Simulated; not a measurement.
Results of a calculation; reference values are marked as such.
Species: At2+. Configuration: [Xe] 4f11.5 5d10 6s2 6p5.5 (fractional occupations, a model configuration).

Level of theory: scalar-relativistic Kohn-Sham, SCAN, spin-unpolarised, spherical densities, finite nucleus; meta-GGA in the generalised Kohn-Sham scheme; Fermi nuclear charge, rms radius 5.5391 fm (a radial shooting solver on a logarithmic mesh with Libxc functionals).

Energy parts (hartree):
total: -22842.3193
kinetic: 26085.2123
electron-nucleus: -57027.1950
Hartree: 8508.0443
exchange-correlation: -408.3809

Orbitals (lengths in bohr, moments of r in powers of bohr; r(max) is where P^2 peaks):
orbital,occ.,eigenvalue (hartree),r(max),<r^4>
1s,2,-3529.699,0.009300,2.957e-07
2s,2,-643.6689,0.05429,0.00004197
2p,6,-547.9029,0.04556,0.00003575
3s,2,-160.1409,0.1531,0.001491
3p,6,-132.8314,0.1540,0.001696
3d,10,-106.1439,0.1259,0.001307
4s,2,-40.12084,0.3423,0.03081
4p,6,-31.05400,0.3616,0.04117
4d,10,-20.94586,0.3656,0.05274
4f,11.5,-10.00896,0.3225,0.06708
5s,2,-8.76077,0.7216,0.6065
5p,6,-6.01460,0.7963,0.9838
5d,10,-2.87857,0.9102,2.276
6s,2,-1.64583,1.588,17.28
6p,5.5,-1.02206,1.894,38.06

The highest occupied level is 6p at -27.812 eV. Summed over all electrons, <r^2> = 59.17 bohr^2, which gives a Langevin (diamagnetic) susceptibility term of -46.9 x 10^-6 cm^3/mol. The electron density at the nucleus is 3.806e+06 e/bohr^3 (large components only). The density falls to 0.001 e/bohr^3 at r = 3.97 bohr.

Time and hardware: the run behind this needed 0.15 s on one thread (processor not recorded).
